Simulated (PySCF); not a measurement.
HgAt and its ions

r²SCAN; PySCF, scalar-relativistic core potentials, basis sets Hg def2-SVP with ECP60, At def2-SVP with ECP60. Neutral (UKS): doublet (σ ↑), Re = 2.939 Å, ωe = 90.1 cm⁻¹, De = 0.52 eV, HOMO -6.16 eV, LUMO -5.03 eV.

HgAt⁺ (UKS): singlet (closed shell), Re = 2.697 Å, ωe = 152 cm⁻¹. The energies at the minima are -416.17818 hartree for HgAt and -415.85763 for HgAt⁺.

Work out the adiabatic ionisation energy, without and with harmonic zero-point energies (1 hartree = 27.2114 eV, 1 eV = 8065.5 cm⁻¹), and the change of the bond length.

At r²SCAN: 0.32055 hartree = 8.723 eV between the minima; the zero-point term (152.0 − 90.1)/2 cm⁻¹ = +0.004 eV makes it 8.726 eV. Re changes by -24.2 pm against the neutral. The electron leaves a σ orbital, and the shorter bond of the ion fits an antibonding orbital, or a change in how ionic the bond is.

These are scalar-relativistic numbers at best; spin–orbit coupling would shift them, the dissociation energy most. States were picked by a PBE0 search and need not be the measured ground states.
